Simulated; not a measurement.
Reactions of CH₉GeNSi (`NC[SiH2][GeH3]`).

Calculated with an electronic-structure code (gas phase, PBE0-D4/def2-TZVP geometries, no zero-point term in ΔE). CCSD(T)/CBS is the MP2 limit (def2-TZVPP, def2-QZVPP) plus CCSD(T) − MP2 in def2-TZVPP, frozen cores. This one scheme is used for every species. Functionals use def2-TZVPP. B3LYP here is the variant with VWN-RPA as its local correlation; programs differ in this. For Ge outer-core shells are correlated without core-valence functions, which leaves a few kJ/mol of doubt a bond. Scalar relativity is left out up to krypton. One conformer a species, not always the lowest.

```json
{"reaction": "`NC[SiH2][GeH3]` + `C=C[SiH2][AlH2]` → `C=C[SiH2][GeH3]` + `NC[SiH2][AlH2]`", "ωB97M-V (kJ/mol)": "1", "B3LYP-D4 (kJ/mol)": "1", "r2SCAN-D4 (kJ/mol)": "1", "CCSD/CBS(def2) (kJ/mol)": "1", "CCSD(T)/CBS(def2) (kJ/mol)": "1"}
{"reaction": "`NC[SiH2][GeH3]` + `[OH][GeH3]` → `[GeH3][O][GeH3]` + `NC[SiH3]`", "ωB97M-V (kJ/mol)": "-14", "B3LYP-D4 (kJ/mol)": "-13", "r2SCAN-D4 (kJ/mol)": "-8", "CCSD/CBS(def2) (kJ/mol)": "-14", "CCSD(T)/CBS(def2) (kJ/mol)": "-12"}
{"reaction": "`NC[SiH2][GeH3]` + `[NH2][AlH2]` → `[AlH2][NH][SiH2][GeH3]` + CH₃NH₂", "ωB97M-V (kJ/mol)": "-60", "B3LYP-D4 (kJ/mol)": "-63", "r2SCAN-D4 (kJ/mol)": "-61", "CCSD/CBS(def2) (kJ/mol)": "-64", "CCSD(T)/CBS(def2) (kJ/mol)": "-63"}
{"reaction": "`NC[SiH2][GeH3]` + `SB(Cl)Cl` → `Cl[B](Cl)[GeH3]` + `NC[SiH2]S`", "ωB97M-V (kJ/mol)": "32", "B3LYP-D4 (kJ/mol)": "36", "r2SCAN-D4 (kJ/mol)": "37", "CCSD/CBS(def2) (kJ/mol)": "28", "CCSD(T)/CBS(def2) (kJ/mol)": "30"}
{"reaction": "`NC[SiH2][GeH3]` + `O[Si](F)(Cl)Cl` → `F[Si](Cl)(Cl)[O][GeH3]` + `NC[SiH3]`", "ωB97M-V (kJ/mol)": "-29", "B3LYP-D4 (kJ/mol)": "-30", "r2SCAN-D4 (kJ/mol)": "-21", "CCSD/CBS(def2) (kJ/mol)": "-29", "CCSD(T)/CBS(def2) (kJ/mol)": "-26"}
{"reaction": "`NC[SiH2][GeH3]` + `BN[SiH](F)F` → `B[SiH2]CN` + `F[SiH](F)[NH][GeH3]`", "ωB97M-V (kJ/mol)": "170", "B3LYP-D4 (kJ/mol)": "171", "r2SCAN-D4 (kJ/mol)": "172", "CCSD/CBS(def2) (kJ/mol)": "164", "CCSD(T)/CBS(def2) (kJ/mol)": "167"}
{"reaction": "`NC[SiH2][GeH3]` + H–F → `NC[SiH2]F` + GeH₄", "ωB97M-V (kJ/mol)": "-125", "B3LYP-D4 (kJ/mol)": "-122", "r2SCAN-D4 (kJ/mol)": "-121", "CCSD/CBS(def2) (kJ/mol)": "-120", "CCSD(T)/CBS(def2) (kJ/mol)": "-116"}
{"reaction": "`NC[SiH2][GeH3]` + NH₃ → `NC[SiH2]N` + GeH₄", "ωB97M-V (kJ/mol)": "-38", "B3LYP-D4 (kJ/mol)": "-33", "r2SCAN-D4 (kJ/mol)": "-31", "CCSD/CBS(def2) (kJ/mol)": "-34", "CCSD(T)/CBS(def2) (kJ/mol)": "-31"}
{"reaction": "`NC[SiH2][GeH3]` + `C#CN` → `C#CNCN` + `[SiH3][GeH3]`", "ωB97M-V (kJ/mol)": "29", "B3LYP-D4 (kJ/mol)": "26", "r2SCAN-D4 (kJ/mol)": "26", "CCSD/CBS(def2) (kJ/mol)": "29", "CCSD(T)/CBS(def2) (kJ/mol)": "30"}
{"reaction": "`NC[SiH2][GeH3]` + `CO[SiH2]S` → `CO[SiH2][S][GeH3]` + `NC[SiH3]`", "ωB97M-V (kJ/mol)": "-38", "B3LYP-D4 (kJ/mol)": "-36", "r2SCAN-D4 (kJ/mol)": "-33", "CCSD/CBS(def2) (kJ/mol)": "-35", "CCSD(T)/CBS(def2) (kJ/mol)": "-35"}
```

Largest T1 diagnostic: 0.013, for `Cl[B](Cl)[GeH3]`.

Wall times of runs on species here (2 to 13 atoms): PBE0-D4/def2-TZVPP single point (28 runs), 0.15 to 4.3 s each on 2 to 4 threads, plus one NVIDIA H100 GPU for 2 of the runs; r2SCAN-D4/def2-TZVPP single point (28 runs), 0.5 to 7.5 s each on 2 to 4 threads, plus one NVIDIA H100 GPU for 2 of the runs; wB97M-V/def2-TZVPP single point (28 runs), 0.55 to 18 s each on 2 to 4 threads, plus one NVIDIA H100 GPU for 2 of the runs; MP2/def2-QZVPP single point (20 runs), 4.9 to 35 s each on 2 to 4 threads, plus one NVIDIA H100 GPU for one of the runs; CCSD(T)/def2-QZVPP single point (8 runs), 0.75 s to 2.9 min each on 2 to 4 threads, plus one NVIDIA H100 GPU for 2 of the runs; CCSD(T)/def2-TZVPP single point (28 runs), 0.25 s to 11 min each on 2 to 4 threads, plus one NVIDIA H100 GPU for 3 of the runs. They ran on various AMD EPYC, Arm Neoverse and Intel Xeon processors (where recorded). Some hosts and some GPUs were shared with other jobs. The program was a development build.
